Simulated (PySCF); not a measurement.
PySCF input for B(Cl)3(NH3) (BCl₃H₃N), SMILES ClB(Cl)Cl.N (of its parts, which are bonded in the computed structure), neutral, multiplicity 1, M06-2X/def2-TZVP. Coordinates come from a PBE0-D3(BJ)/def2-SVP optimisation. The structure was generated by enumeration; whether it is a known compound was not checked.

```python
import numpy as np
from pyscf import gto, scf, dft, lo
from pyscf.data import radii
from pyscf.prop.polarizability import rks as pol

mol = gto.M(
    atom='''
    B    -0.00000000   -0.00000000   -0.09852305
    Cl   -1.53133212   -0.88411501    0.36704611
    Cl   -0.00000001    1.76823002    0.36704611
    Cl    1.53133212   -0.88411501    0.36704612
    N     0.00000001   -0.00000000   -1.71785054
    H     0.83289444    0.48087182   -2.06726096
    H    -0.83289443    0.48087182   -2.06726096
    H     0.00000001   -0.96174366   -2.06726096
    ''',
    basis='def2-TZVP',
    charge=0,
    spin=0,
    symmetry=True,
    max_memory=1600,
    verbose=4,
)
mf = dft.RKS(mol, xc='m06-2x').density_fit(auxbasis='def2-universal-jkfit')
mf.grids.level = 4
mf.conv_tol = 1e-10
mf.max_cycle = 100
mf.kernel()
mf.analyze()

dm = mf.make_rdm1()
dma, dmb = (dm[0], dm[1]) if dm.ndim == 3 else (dm / 2, dm / 2)
S, Zs, sl = mol.intor('int1e_ovlp'), mol.atom_charges(), mol.aoslice_by_atom()[:, 2:]
def atom_sum(d, blocks=sl):
    return np.array([d[p0:p1].sum() for p0, p1 in blocks])
pop = {'Mulliken': (atom_sum(np.diag(dma @ S)), atom_sum(np.diag(dmb @ S)))}
for name, c in (('lowdin', lo.orth_ao(mol, 'lowdin', pre_orth_ao=None)), ('meta_lowdin', lo.orth_ao(mol, 'meta_lowdin'))):
    c = S @ c
    pop[name] = (atom_sum(np.diag(c.T @ dma @ c)), atom_sum(np.diag(c.T @ dmb @ c)))
orbo = mf.mo_coeff[:, mf.mo_occ > 0]
c = S @ lo.vec_lowdin(lo.iao.iao(mol, orbo), S)
ref = lo.iao.reference_mol(mol).aoslice_by_atom()[:, 2:]
pop['IAO'] = (atom_sum(np.diag(c.T @ dma @ c), ref), atom_sum(np.diag(c.T @ dmb @ c), ref))
for name, (a, b) in pop.items():
    print(name, 'charges', (Zs - a - b).round(4), 'spin', (a - b).round(4))
PS, RS = (dma + dmb) @ S, (dma - dmb) @ S
mayer = np.array([[(PS[a:b, c:d] * PS[c:d, a:b].T + RS[a:b, c:d] * RS[c:d, a:b].T).sum() for c, d in sl] for a, b in sl])
c = S @ lo.orth_ao(mol, 'lowdin', pre_orth_ao=None)
wa, wb = c.T @ dma @ c, c.T @ dmb @ c
wiberg = np.array([[2 * (wa[a:b, e:f]**2 + wb[a:b, e:f]**2).sum() for e, f in sl] for a, b in sl])
for i in range(mol.natm):
    for j in range(i):
        if max(mayer[i, j], wiberg[i, j]) > 0.1:
            print(f'bond order {mol.atom_symbol(j)}{j + 1}-{mol.atom_symbol(i)}{i + 1}: Mayer {mayer[i, j]:.3f}, Wiberg (Lowdin) {wiberg[i, j]:.3f}')
# multipoles about the centre of nuclear charge
Zn = np.array([gto.charge(mol.atom_pure_symbol(i)) for i in range(mol.natm)])
O = Zn @ mol.atom_coords() / Zn.sum()
R = mol.atom_coords() - O
with mol.with_common_orig(O):
    r, rr = mol.intor('int1e_r'), mol.intor('int1e_rr').reshape(3, 3, mol.nao, mol.nao)
dip = (Zs @ R - np.einsum('xij,ij->x', r, dma + dmb)) * 2.541746473
q2 = np.einsum('a,ax,ay->xy', Zs, R, R) - np.einsum('xyij,ij->xy', rr, dma + dmb)
quad = (1.5 * q2 - 0.5 * np.trace(q2) * np.eye(3)) * 1.3450342
print('dipole / D', dip.round(4), 'traceless quadrupole (Buckingham) / D A', quad.round(4))
# charges fitted to the electrostatic potential on shells of 1.4 to 2.0 van der Waals radii
rv = radii.VDW[Zn]
leb = dft.LebedevGrid.MakeAngularGrid(50)[:, :3]
pts = np.vstack([p for s in (1.4, 1.6, 1.8, 2.0) for i in range(mol.natm) for p in [mol.atom_coord(i) + s * rv[i] * leb]
                 for p in [p[(np.linalg.norm(p[:, None] - mol.atom_coords(), axis=2) >= s * rv - 1e-6).all(1)]]])
A = 1 / np.linalg.norm(pts[:, None] - mol.atom_coords(), axis=2)
V = A @ Zs - np.hstack([np.einsum('gij,ij->g', mol.intor('int1e_grids', grids=p), dma + dmb) for p in np.array_split(pts, 40)])
n = mol.natm
esp = np.linalg.solve(np.block([[A.T @ A, np.ones((n, 1))], [np.ones((1, n)), np.zeros((1, 1))]]), np.r_[A.T @ V, mol.charge])[:n]
print('ESP charges', esp.round(4))
p = pol.Polarizability(mf)
p.max_cycle_cphf = 60
try:
    alpha = p.polarizability()
except RuntimeError as err:
    print('polarisability failed:', err)
```

Output:

```
PySCF version 2.14.0

[INPUT] verbose = 4
[INPUT] num. atoms = 8
[INPUT] num. electrons = 66
[INPUT] charge = 0
[INPUT] spin (= nelec alpha-beta = 2S) = 0
[INPUT] symmetry True subgroup None
[INPUT] Mole.unit = angstrom
[INPUT] Symbol           X                Y                Z      unit          X                Y                Z       unit  Magmom
[INPUT]  1 B      0.000000000000   0.000000000000  -0.098523050000 AA    0.000000000000   0.000000000000  -0.186181581457 Bohr   0.0
[INPUT]  2 Cl    -1.531332120000  -0.884115010000   0.367046110000 AA   -2.893798312550  -1.670735231517   0.693616622987 Bohr   0.0
[INPUT]  3 Cl    -0.000000010000   1.768230020000   0.367046110000 AA   -0.000000018897   3.341470463034   0.693616622987 Bohr   0.0
[INPUT]  4 Cl     1.531332120000  -0.884115010000   0.367046120000 AA    2.893798312550  -1.670735231517   0.693616641884 Bohr   0.0
[INPUT]  5 N      0.000000010000   0.000000000000  -1.717850540000 AA    0.000000018897   0.000000000000  -3.246267043536 Bohr   0.0
[INPUT]  6 H      0.832894440000   0.480871820000  -2.067260960000 AA    1.573942382273   0.908716040821  -3.906557042405 Bohr   0.0
[INPUT]  7 H     -0.832894430000   0.480871820000  -2.067260960000 AA   -1.573942363376   0.908716040821  -3.906557042405 Bohr   0.0
[INPUT]  8 H      0.000000010000  -0.961743660000  -2.067260960000 AA    0.000000018897  -1.817432119437  -3.906557042405 Bohr   0.0

nuclear repulsion = 345.720159159514
point group symmetry = C3v, use subgroup Cs
symmetry origin: [-2.29057707e-09 -5.72644279e-10 -3.72218781e-09]
symmetry axis x: [ 6.50053671e-11  1.00000000e+00 -2.67572846e-09]
symmetry axis y: [-8.92296313e-10  2.67572846e-09  1.00000000e+00]
symmetry axis z: [ 1.00000000e+00 -6.50053647e-11  8.92296314e-10]
num. orbitals of irrep A' = 115
num. orbitals of irrep A" = 76
number of shells = 73
number of NR pGTOs = 305
number of NR cGTOs = 191
basis = def2-TZVP
ecp = {}


[settings echo left out]
init E= -1462.6919194078
[...]
MO #136 (A' #81), energy= 2.3069118157889 occ= 0
MO #137 (A" #56), energy= 2.30999560385025 occ= 0
MO #138 (A' #82), energy= 2.35354754561053 occ= 0
MO #139 (A" #57), energy= 2.36870138674266 occ= 0
MO #140 (A' #83), energy= 2.36870269417108 occ= 0
MO #141 (A' #84), energy= 2.39091768128214 occ= 0
MO #142 (A' #85), energy= 2.46252703518206 occ= 0
MO #143 (A" #58), energy= 2.46253248483476 occ= 0
MO #144 (A' #86), energy= 2.51991663881369 occ= 0
MO #145 (A" #59), energy= 2.5423318287638 occ= 0
MO #146 (A' #87), energy= 2.54233232407946 occ= 0
MO #147 (A' #88), energy= 2.62823772722365 occ= 0
MO #148 (A' #89), energy= 2.64946830916493 occ= 0
MO #149 (A" #60), energy= 2.65516306134842 occ= 0
MO #150 (A' #90), energy= 2.65517332479246 occ= 0
MO #151 (A" #61), energy= 2.77531422605256 occ= 0
MO #152 (A' #91), energy= 2.7753320622512 occ= 0
MO #153 (A' #92), energy= 2.82871435822617 occ= 0
MO #154 (A' #93), energy= 2.9437077942344 occ= 0
MO #155 (A" #62), energy= 2.94372084664797 occ= 0
MO #156 (A' #94), energy= 2.99681396323855 occ= 0
MO #157 (A" #63), energy= 3.01497960243531 occ= 0
MO #158 (A' #95), energy= 3.01500245179514 occ= 0
MO #159 (A" #64), energy= 3.1258775899084 occ= 0
MO #160 (A' #96), energy= 3.14609519425528 occ= 0
MO #161 (A" #65), energy= 3.32400715232418 occ= 0
MO #162 (A' #97), energy= 3.32401032553679 occ= 0
MO #163 (A' #98), energy= 3.42636800431566 occ= 0
MO #164 (A" #66), energy= 3.5341368022443 occ= 0
MO #165 (A' #99), energy= 3.53413807912077 occ= 0
MO #166 (A' #100), energy= 4.30336614156524 occ= 0
MO #167 (A" #67), energy= 4.31572865161913 occ= 0
MO #168 (A" #68), energy= 4.45074880412282 occ= 0
MO #169 (A' #101), energy= 4.45075516132176 occ= 0
MO #170 (A" #69), energy= 4.71733202590312 occ= 0
MO #171 (A' #102), energy= 4.71733252540903 occ= 0
MO #172 (A' #103), energy= 4.92278808620114 occ= 0
MO #173 (A" #70), energy= 4.93693176770763 occ= 0
MO #174 (A' #104), energy= 4.93695712917018 occ= 0
MO #175 (A" #71), energy= 5.26828198435082 occ= 0
MO #176 (A' #105), energy= 5.26838210979034 occ= 0
MO #177 (A' #106), energy= 5.62160477138733 occ= 0
MO #178 (A" #72), energy= 10.8311138899031 occ= 0
MO #179 (A' #107), energy= 10.8653443710806 occ= 0
MO #180 (A" #73), energy= 10.8653494718687 occ= 0
MO #181 (A' #108), energy= 10.9354616363975 occ= 0
MO #182 (A" #74), energy= 10.9739294854601 occ= 0
MO #183 (A' #109), energy= 10.9739524488093 occ= 0
MO #184 (A' #110), energy= 11.2878060110026 occ= 0
MO #185 (A' #111), energy= 11.4817190040157 occ= 0
MO #186 (A" #75), energy= 11.4817244008719 occ= 0
MO #187 (A' #112), energy= 14.514788763508 occ= 0
MO #188 (A' #113), energy= 25.2138836142567 occ= 0
MO #189 (A" #76), energy= 25.2138901961919 occ= 0
MO #190 (A' #114), energy= 25.2979723733174 occ= 0
MO #191 (A' #115), energy= 31.8685738909335 occ= 0
 ** Mulliken pop on meta-lowdin orthogonal AOs  **
 ** Mulliken pop  **
pop of  0 B 1s            1.99976
pop of  0 B 2s            0.77397
pop of  0 B 3s            0.00860
pop of  0 B 4s            0.00066
pop of  0 B 5s            0.00042
pop of  0 B 2px           0.71817
pop of  0 B 2py           0.71817
pop of  0 B 2pz           0.63033
pop of  0 B 3px           0.01100
pop of  0 B 3py           0.01100
pop of  0 B 3pz           0.00655
pop of  0 B 4px           0.00061
pop of  0 B 4py           0.00061
pop of  0 B 4pz           0.00024
pop of  0 B 3dxy          0.00551
pop of  0 B 3dyz          0.00282
pop of  0 B 3dz^2         0.00445
pop of  0 B 3dxz          0.00282
pop of  0 B 3dx2-y2       0.00551
pop of  0 B 4dxy          0.00025
pop of  0 B 4dyz          0.00028
pop of  0 B 4dz^2         0.00015
pop of  0 B 4dxz          0.00028
pop of  0 B 4dx2-y2       0.00025
pop of  0 B 4f-3          0.00136
pop of  0 B 4f-2          0.00011
pop of  0 B 4f-1          0.00030
pop of  0 B 4f+0          0.00118
pop of  0 B 4f+1          0.00030
pop of  0 B 4f+2          0.00011
pop of  0 B 4f+3          0.00042
pop of  1 Cl 1s           1.99999
pop of  1 Cl 2s           1.99975
pop of  1 Cl 3s           1.83518
pop of  1 Cl 4s           0.00351
pop of  1 Cl 5s           0.00024
pop of  1 Cl 2px          1.99997
pop of  1 Cl 2py          1.99998
pop of  1 Cl 2pz          1.99998
pop of  1 Cl 3px          1.60352
pop of  1 Cl 3py          1.82867
pop of  1 Cl 3pz          1.90935
pop of  1 Cl 4px          0.00273
pop of  1 Cl 4py          0.00268
pop of  1 Cl 4pz          0.00178
pop of  1 Cl 5px          0.00019
pop of  1 Cl 5py          0.00010
pop of  1 Cl 5pz          0.00009
pop of  1 Cl 6px          0.00011
pop of  1 Cl 6py          0.00015
pop of  1 Cl 6pz          0.00010
pop of  1 Cl 3dxy         0.00555
pop of  1 Cl 3dyz         0.00125
pop of  1 Cl 3dz^2        0.00229
pop of  1 Cl 3dxz         0.00265
pop of  1 Cl 3dx2-y2      0.00294
pop of  1 Cl 4dxy         0.00013
pop of  1 Cl 4dyz         0.00010
pop of  1 Cl 4dz^2        0.00011
pop of  1 Cl 4dxz         0.00017
pop of  1 Cl 4dx2-y2      0.00029
pop of  1 Cl 4f-3         0.00038
pop of  1 Cl 4f-2         0.00019
pop of  1 Cl 4f-1         0.00005
pop of  1 Cl 4f+0         0.00009
pop of  1 Cl 4f+1         0.00015
pop of  1 Cl 4f+2         0.00010
pop of  1 Cl 4f+3         0.00020
pop of  2 Cl 1s           1.99999
pop of  2 Cl 2s           1.99975
pop of  2 Cl 3s           1.83518
pop of  2 Cl 4s           0.00351
pop of  2 Cl 5s           0.00024
pop of  2 Cl 2px          1.99998
pop of  2 Cl 2py          1.99997
pop of  2 Cl 2pz          1.99998
pop of  2 Cl 3px          1.94124
pop of  2 Cl 3py          1.49095
pop of  2 Cl 3pz          1.90935
pop of  2 Cl 4px          0.00266
pop of  2 Cl 4py          0.00276
pop of  2 Cl 4pz          0.00178
pop of  2 Cl 5px          0.00005
pop of  2 Cl 5py          0.00024
pop of  2 Cl 5pz          0.00009
pop of  2 Cl 6px          0.00017
pop of  2 Cl 6py          0.00009
pop of  2 Cl 6pz          0.00010
pop of  2 Cl 3dxy         0.00163
pop of  2 Cl 3dyz         0.00334
pop of  2 Cl 3dz^2        0.00229
pop of  2 Cl 3dxz         0.00055
pop of  2 Cl 3dx2-y2      0.00685
pop of  2 Cl 4dxy         0.00036
pop of  2 Cl 4dyz         0.00021
pop of  2 Cl 4dz^2        0.00011
pop of  2 Cl 4dxz         0.00007
pop of  2 Cl 4dx2-y2      0.00005
pop of  2 Cl 4f-3         0.00038
pop of  2 Cl 4f-2         0.00006
pop of  2 Cl 4f-1         0.00020
pop of  2 Cl 4f+0         0.00009
pop of  2 Cl 4f+1         0.00000
pop of  2 Cl 4f+2         0.00023
pop of  2 Cl 4f+3         0.00020
pop of  3 Cl 1s           1.99999
pop of  3 Cl 2s           1.99975
pop of  3 Cl 3s           1.83518
pop of  3 Cl 4s           0.00351
pop of  3 Cl 5s           0.00024
pop of  3 Cl 2px          1.99997
pop of  3 Cl 2py          1.99998
pop of  3 Cl 2pz          1.99998
pop of  3 Cl 3px          1.60352
pop of  3 Cl 3py          1.82867
pop of  3 Cl 3pz          1.90935
pop of  3 Cl 4px          0.00273
pop of  3 Cl 4py          0.00268
pop of  3 Cl 4pz          0.00178
pop of  3 Cl 5px          0.00019
pop of  3 Cl 5py          0.00010
pop of  3 Cl 5pz          0.00009
pop of  3 Cl 6px          0.00011
pop of  3 Cl 6py          0.00015
pop of  3 Cl 6pz          0.00010
pop of  3 Cl 3dxy         0.00555
pop of  3 Cl 3dyz         0.00125
pop of  3 Cl 3dz^2        0.00229
pop of  3 Cl 3dxz         0.00265
pop of  3 Cl 3dx2-y2      0.00294
pop of  3 Cl 4dxy         0.00013
pop of  3 Cl 4dyz         0.00010
pop of  3 Cl 4dz^2        0.00011
pop of  3 Cl 4dxz         0.00017
pop of  3 Cl 4dx2-y2      0.00029
pop of  3 Cl 4f-3         0.00038
pop of  3 Cl 4f-2         0.00019
pop of  3 Cl 4f-1         0.00005
pop of  3 Cl 4f+0         0.00009
pop of  3 Cl 4f+1         0.00015
pop of  3 Cl 4f+2         0.00010
pop of  3 Cl 4f+3         0.00020
pop of  4 N 1s            1.99997
pop of  4 N 2s            1.28970
pop of  4 N 3s            0.00112
pop of  4 N 4s            0.00204
pop of  4 N 5s            0.00008
pop of  4 N 2px           1.29221
pop of  4 N 2py           1.29222
pop of  4 N 2pz           1.42722
pop of  4 N 3px           0.00233
pop of  4 N 3py           0.00233
pop of  4 N 3pz           0.00154
pop of  4 N 4px           0.00122
pop of  4 N 4py           0.00122
pop of  4 N 4pz           0.00062
pop of  4 N 3dxy          0.00138
pop of  4 N 3dyz          0.00136
pop of  4 N 3dz^2         0.00032
pop of  4 N 3dxz          0.00136
pop of  4 N 3dx2-y2       0.00138
pop of  4 N 4dxy          0.00008
pop of  4 N 4dyz          0.00014
pop of  4 N 4dz^2         0.00003
pop of  4 N 4dxz          0.00014
pop of  4 N 4dx2-y2       0.00008
pop of  4 N 4f-3          0.00088
pop of  4 N 4f-2          0.00009
pop of  4 N 4f-1          0.00002
pop of  4 N 4f+0          0.00073
pop of  4 N 4f+1          0.00002
pop of  4 N 4f+2          0.00009
pop of  4 N 4f+3          0.00000
pop of  5 H 1s            0.70697
pop of  5 H 2s            0.00652
pop of  5 H 3s            0.00459
pop of  5 H 2px           0.00064
pop of  5 H 2py           0.00027
pop of  5 H 2pz           0.00029
pop of  6 H 1s            0.70697
pop of  6 H 2s            0.00652
pop of  6 H 3s            0.00459
pop of  6 H 2px           0.00064
pop of  6 H 2py           0.00027
pop of  6 H 2pz           0.00029
pop of  7 H 1s            0.70697
pop of  7 H 2s            0.00652
pop of  7 H 3s            0.00459
pop of  7 H 2px           0.00008
pop of  7 H 2py           0.00082
pop of  7 H 2pz           0.00029
 [note: PySCF takes these on meta-Lowdin orbitals]
 ** Mulliken atomic charges  **
charge of    0B =      0.09381
charge of    1Cl =     -0.20470
charge of    2Cl =     -0.20469
charge of    3Cl =     -0.20470
charge of    4N =     -0.32190
charge of    5H =      0.28072
charge of    6H =      0.28072
charge of    7H =      0.28073
Dipole moment(X, Y, Z, Debye):  0.00000, -0.00008, -6.18401
Mulliken charges [ 0.1194 -0.2    -0.2    -0.2    -0.449   0.3099  0.3099  0.3098] spin [0. 0. 0. 0. 0. 0. 0. 0.]
lowdin charges [-1.9932  0.4224  0.4224  0.4224  0.1042  0.2073  0.2073  0.2073] spin [0. 0. 0. 0. 0. 0. 0. 0.]
meta_lowdin charges [ 0.0938 -0.2047 -0.2047 -0.2047 -0.3219  0.2807  0.2807  0.2807] spin [0. 0. 0. 0. 0. 0. 0. 0.]
IAO charges [ 0.114  -0.2025 -0.2025 -0.2025 -0.4558  0.3164  0.3164  0.3164] spin [0. 0. 0. 0. 0. 0. 0. 0.]
bond order B1-Cl2: Mayer 1.164, Wiberg (Lowdin) 1.941
bond order B1-Cl3: Mayer 1.164, Wiberg (Lowdin) 1.941
bond order B1-Cl4: Mayer 1.164, Wiberg (Lowdin) 1.941
bond order B1-N5: Mayer 0.718, Wiberg (Lowdin) 1.132
bond order N5-H6: Mayer 0.884, Wiberg (Lowdin) 0.886
bond order N5-H7: Mayer 0.884, Wiberg (Lowdin) 0.886
bond order N5-H8: Mayer 0.884, Wiberg (Lowdin) 0.886
dipole / D [ 0.000e+00 -1.000e-04 -6.184e+00] traceless quadrupole (Buckingham) / D A [[-7.35630e+00  0.00000e+00 -0.00000e+00]
 [ 0.00000e+00 -7.35620e+00 -2.00000e-04]
 [-0.00000e+00 -2.00000e-04  1.47125e+01]]
ESP charges [ 0.1459 -0.1538 -0.1513 -0.1538 -1.3734  0.5625  0.5625  0.5614]
Isotropic polarizability 59.4837585031
Polarizability anisotropy 9.426169812
```

The run converged.

Cost: about 5 core-minutes (a rough figure).
